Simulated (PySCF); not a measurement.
Cl3Sn (SMILES [Cl][Sn+]([Cl])[Cl]), charge +1, singlet, at a GFN2-xTB geometry (such geometries of metal compounds can be far from the true shape) (core potentials on Sn); PBE/def2-SVP, ddCOSMO(methanol) (PySCF).

Here is a job for PySCF.
```python
from pyscf import gto, scf, dft, solvent

mol = gto.M(
    atom='''
Sn   -0.000000    0.000000   -0.000000
Cl    2.219895   -0.259555   -0.450078
Cl   -0.914077   -0.991978    1.838019
Cl   -1.305817    1.251533   -1.387941
''',
    basis='def2-svp',
    ecp={'Sn': 'def2-svp'},
    charge=1,
    spin=0,
    verbose=4,
)

mf = dft.RKS(mol)
mf.xc = 'pbe'
mf = mf.ddCOSMO()
mf.with_solvent.eps = 32.613
mf.kernel()
```

Question: Predict the main parts of the log of this PySCF run.

Answer: 
```
PySCF version 2.14.0

[INPUT] verbose = 4
[INPUT] num. atoms = 4
[INPUT] num. electrons = 72
[INPUT] charge = 1
[INPUT] spin (= nelec alpha-beta = 2S) = 0
[INPUT] symmetry False subgroup None
[INPUT] Mole.unit = angstrom
[INPUT] Symbol           X                Y                Z      unit          X                Y                Z       unit  Magmom
[INPUT]  1 Sn     0.000000000000   0.000000000000   0.000000000000 AA    0.000000000000   0.000000000000   0.000000000000 Bohr   0.0
[INPUT]  2 Cl     2.219895000000  -0.259555000000  -0.450078000000 AA    4.194993575291  -0.490487864261  -0.850524154692 Bohr   0.0
[INPUT]  3 Cl    -0.914077000000  -0.991978000000   1.838019000000 AA   -1.727355186764  -1.874566741594   3.473352521747 Bohr   0.0
[INPUT]  4 Cl    -1.305817000000   1.251533000000  -1.387941000000 AA   -2.467636498801   2.365054605855  -2.622828367055 Bohr   0.0

nuclear repulsion = 376.608236605514
number of shells = 34
number of NR pGTOs = 169
number of NR cGTOs = 80
basis = def2-svp
ecp = {'Sn': 'def2-svp'}

******** <class 'pyscf.solvent._attach_solvent.ddCOSMORKS'> ********
method = ddCOSMORKS
initial guess = minao
damping factor = 0
level_shift factor = 0
DIIS = <class 'pyscf.scf.diis.CDIIS'>
diis_start_cycle = 1
diis_space = 8
diis_damp = 0
SCF conv_tol = 1e-09
SCF conv_tol_grad = None
SCF max_cycles = 50
direct_scf = True
direct_scf_tol = 1e-13
XC library pyscf.dft.libxc version 7.1.2
    S. Lehtola, C. Steigemann, M. J. T. Oliveira, and M. A. L. Marques,  SoftwareX 7, 1–5 (2018)
XC functionals = pbe
    J. P. Perdew, K. Burke, and M. Ernzerhof,  Phys. Rev. Lett. 77, 3865 (1996)
    J. P. Perdew, K. Burke, and M. Ernzerhof,  Phys. Rev. Lett. 78, 1396 (1997)
    J. P. Perdew, K. Burke, and M. Ernzerhof,  Phys. Rev. Lett. 77, 3865 (1996)
    J. P. Perdew, K. Burke, and M. Ernzerhof,  Phys. Rev. Lett. 78, 1396 (1997)
radial grids:
    Treutler-Ahlrichs [JCP 102, 346 (1995); DOI:10.1063/1.469408] (M4) radial grids

becke partition: Becke, JCP 88, 2547 (1988); DOI:10.1063/1.454033
pruning grids: <function nwchem_prune>
grids dens level: 3
symmetrized grids: False
atomic radii adjust function: <function treutler_atomic_radii_adjust>
small_rho_cutoff = 0
******** <class 'pyscf.solvent.ddcosmo.ddCOSMO'> ********
lebedev_order = 17 (110 grids per sphere)
lmax = 6
eta = 0.1
eps = 32.613
frozen = False
equilibrium_solvation = False
radial grids:
    Treutler-Ahlrichs [JCP 102, 346 (1995); DOI:10.1063/1.469408] (M4) radial grids

becke partition: Becke, JCP 88, 2547 (1988); DOI:10.1063/1.454033
pruning grids: <function nwchem_prune>
grids dens level: 3
symmetrized grids: False
atomic radii adjust function: <function treutler_atomic_radii_adjust>
Set gradient conv threshold to 3.16228e-05
Initial guess from minao.
tot grids = 78600
tot grids = 78598
ddCOSMO E_diel = -0.226483353754014
Solvent Energy = -0.226483353754014
init E= -1571.94652818664
  HOMO = -0.420764996699917  LUMO = -0.38959313899654  gap/eV = 0.84823
ddCOSMO E_diel = -0.148380441154488
Solvent Energy = -0.148380441154488
cycle= 1 E= -1591.70127147426  delta_E= -19.8  |g|= 2.97  |ddm|= 7.66
  HOMO = -0.0789799936707165  LUMO = 0.0234030222173146  gap/eV = 2.78598
ddCOSMO E_diel = -0.366078876920344
Solvent Energy = -0.366078876920344
cycle= 2 E= -1589.15627506726  delta_E= 2.54  |g|= 5.05  |ddm|= 7.51
  HOMO = -0.344006290367013  LUMO = -0.176163460238442  gap/eV = 4.56724
ddCOSMO E_diel = -0.146743416811616
Solvent Energy = -0.146743416811616
cycle= 3 E= -1593.63613409824  delta_E= -4.48  |g|= 0.608  |ddm|= 3.33
  HOMO = -0.31405529278551  LUMO = -0.220353024499097  gap/eV = 2.54977
ddCOSMO E_diel = -0.08131070757713
Solvent Energy = -0.08131070757713
cycle= 4 E= -1593.71536220805  delta_E= -0.0792  |g|= 0.458  |ddm|= 1.77
  HOMO = -0.340674053673128  LUMO = -0.231824948535071  gap/eV = 2.96194
ddCOSMO E_diel = -0.0959990068705342
Solvent Energy = -0.0959990068705342
cycle= 5 E= -1593.78529284309  delta_E= -0.0699  |g|= 0.0315  |ddm|= 0.638
  HOMO = -0.337002065055221  LUMO = -0.226319168331955  gap/eV = 3.01184
ddCOSMO E_diel = -0.0974159936335391
Solvent Energy = -0.0974159936335391
cycle= 6 E= -1593.78560785607  delta_E= -0.000315  |g|= 0.00656  |ddm|= 0.0704
  HOMO = -0.337840469388439  LUMO = -0.227061927091526  gap/eV = 3.01444
ddCOSMO E_diel = -0.097374037941337
Solvent Energy = -0.097374037941337
cycle= 7 E= -1593.78561776306  delta_E= -9.91e-06  |g|= 0.00185  |ddm|= 0.00879
  HOMO = -0.337786705174122  LUMO = -0.227029121415462  gap/eV = 3.01387
ddCOSMO E_diel = -0.0974101328805868
Solvent Energy = -0.0974101328805868
cycle= 8 E= -1593.78561858993  delta_E= -8.27e-07  |g|= 0.000599  |ddm|= 0.00241
  HOMO = -0.33778582489645  LUMO = -0.227027722028723  gap/eV = 3.01388
ddCOSMO E_diel = -0.0974114157645509
Solvent Energy = -0.0974114157645509
cycle= 9 E= -1593.7856187116  delta_E= -1.22e-07  |g|= 3.56e-05  |ddm|= 0.000955
  HOMO = -0.337788231302362  LUMO = -0.22702871334694  gap/eV = 3.01392
ddCOSMO E_diel = -0.097412112965669
Solvent Energy = -0.097412112965669
cycle= 10 E= -1593.78561871203  delta_E= -4.34e-10  |g|= 2.21e-06  |ddm|= 5.7e-05
  HOMO = -0.337787915112004  LUMO = -0.227028820018383  gap/eV = 3.01391
ddCOSMO E_diel = -0.0974117975504713
Solvent Energy = -0.0974117975504713
Extra cycle  E= -1593.78561871202  delta_E= 8.87e-12  |g|= 4.18e-06  |ddm|= 9.99e-06
converged SCF energy = -1593.78561871202
```
